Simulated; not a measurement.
All-electron atom: Fm V in [Xe] 4f14 5d10 5f11 6s1 6p6 (not the ground configuration).

Method: scalar-relativistic Kohn-Sham, BLYP, spin-polarised, spherical densities, finite nucleus; open shells are filled with parallel spins first (spin-orbit coupling, left out, can overturn this in heavy ions); Fermi nuclear charge, rms radius 5.89 fm (estimated from 0.836 A^(1/3) + 0.57 fm); computed with a radial shooting solver on a logarithmic mesh with Libxc functionals.

Energy parts (eV):
total: -943934.32
kinetic: 1153309.84
electron-nucleus: -2425013.40
Hartree: 342740.57
exchange-correlation: -14971.33

Orbitals (lengths in bohr, moments of r in powers of bohr):
1s up: occ. 1; eigenvalue (eV) -142618.1; <r^4> 1.239e-07
1s down: occ. 1; eigenvalue (eV) -142618.0; <r^4> 1.239e-07
2s up: occ. 1; eigenvalue (eV) -27598.02; <r^4> 0.00001623
2s down: occ. 1; eigenvalue (eV) -27597.95; <r^4> 0.00001623
2p up: occ. 3; eigenvalue (eV) -22196.15; <r^4> 0.00001624
2p down: occ. 3; eigenvalue (eV) -22196.08; <r^4> 0.00001624
3s up: occ. 1; eigenvalue (eV) -7183.282; <r^4> 0.0005708
3s down: occ. 1; eigenvalue (eV) -7182.771; <r^4> 0.0005707
3p up: occ. 3; eigenvalue (eV) -5711.840; <r^4> 0.0007307
3p down: occ. 3; eigenvalue (eV) -5711.298; <r^4> 0.0007306
3d up: occ. 5; eigenvalue (eV) -4594.693; <r^4> 0.0005717
3d down: occ. 5; eigenvalue (eV) -4594.254; <r^4> 0.0005717
4s up: occ. 1; eigenvalue (eV) -1949.060; <r^4> 0.01106
4s down: occ. 1; eigenvalue (eV) -1948.685; <r^4> 0.01106
4p up: occ. 3; eigenvalue (eV) -1470.039; <r^4> 0.01610
4p down: occ. 3; eigenvalue (eV) -1469.705; <r^4> 0.01610
4d up: occ. 5; eigenvalue (eV) -1044.504; <r^4> 0.01978
4d down: occ. 5; eigenvalue (eV) -1044.132; <r^4> 0.01976
4f up: occ. 7; eigenvalue (eV) -614.1550; <r^4> 0.02009
4f down: occ. 7; eigenvalue (eV) -613.6217; <r^4> 0.02005
5s up: occ. 1; eigenvalue (eV) -483.9070; <r^4> 0.1799
5s down: occ. 1; eigenvalue (eV) -482.3940; <r^4> 0.1790
5p up: occ. 3; eigenvalue (eV) -330.2842; <r^4> 0.3058
5p down: occ. 3; eigenvalue (eV) -328.3899; <r^4> 0.3040
5d up: occ. 5; eigenvalue (eV) -184.5709; <r^4> 0.5829
5d down: occ. 5; eigenvalue (eV) -182.3204; <r^4> 0.5797
5f up: occ. 7; eigenvalue (eV) -51.5035; <r^4> 3.014
5f down: occ. 4; eigenvalue (eV) -49.0943; <r^4> 3.210
6s up: occ. 1; eigenvalue (eV) -105.5931; <r^4> 3.945
6s down: occ. 0; eigenvalue (eV) -103.1823; <r^4> 4.049
6p up: occ. 3; eigenvalue (eV) -68.0235; <r^4> 9.333
6p down: occ. 3; eigenvalue (eV) -66.2455; <r^4> 9.798

The highest occupied level is 5f down at -49.094 eV. The configuration is held as typed, so some empty levels lie below it. The electron density at the nucleus is 1.368e+07 e/bohr^3 (large components only). The density falls to 0.001 e/bohr^3 at r = 3.19 bohr. Summed over all electrons, <r^2> = 44.62 bohr^2, which gives a Langevin (diamagnetic) susceptibility term of -35.3 x 10^-6 cm^3/mol. The spin density at the nucleus is 3481 e/bohr^3 (1s 9, 2s 1, 3s -15, 4s 16, 5s -52, 6s 3523). Spin moment in Bohr magnetons: 4.

The calculation behind this took 0.46 s of wall time on one thread (processor not recorded).
